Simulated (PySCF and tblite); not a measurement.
C5H7FO, numbered as in [F:1][C:2]1=[CH:3][O:4][CH2:5][CH2:6][CH2:7]1.

Level: PBE0-D3(BJ)/def2-SVP (IEF-PCM, water)//GFN2-xTB, thermal terms from GFN2-xTB, symmetry numbers and mirror pairs counted. Conformers within 3 kcal/mol (GFN2-xTB free energy) were kept, 10 at most. Couplings: B3LYP/6-31G* with pcJ-1 on H, F (gas phase; spin-dipole term only for pairs with B, N, F, Si or P). Couplings are for ¹⁹F, ¹H; a prime marks the second kind of pair between the same two sets of atoms. H–H couplings come out 0.1 to 0.9 Hz lower than with pcJ-1 on all atoms. Codes: tblite and PySCF.

The 6-ring runs over atoms 2–3–4–5–6–7. Of a mirror pair one member is shown.

```tsv
conformer	shape	weight %
1	6-ring half-chair (ring torsions 11, -43, 62, -45, 16, 4°)	100.0
```

Question: Give the couplings in each conformer and the averages at 298.15 K (pairs that fast motion interchanges averaged).

Answer: 
```
  coupling  pairs      1  average (Hz)
 ³J(F1,H3)      1    5.1           5.1
 ³J(F1,H7)      2    2.2           2.2
 ²J(H5,H5)      1  -11.7         -11.7
 ³J(H5,H6)      2    7.3           7.3
³J(H5,H6′)      2    2.8           2.8
 ²J(H6,H6)      1  -13.9         -13.9
 ³J(H6,H7)      2    6.6           6.6
³J(H6,H7′)      2    6.3           6.3
 ²J(H7,H7)      1  -17.2         -17.2
```

Computed couplings to fluorine can be off by tens of per cent at such levels.

The run behind this (14 atoms in its input) took 46 s of wall time on one thread of Arm Neoverse V1. The host was shared with other jobs.
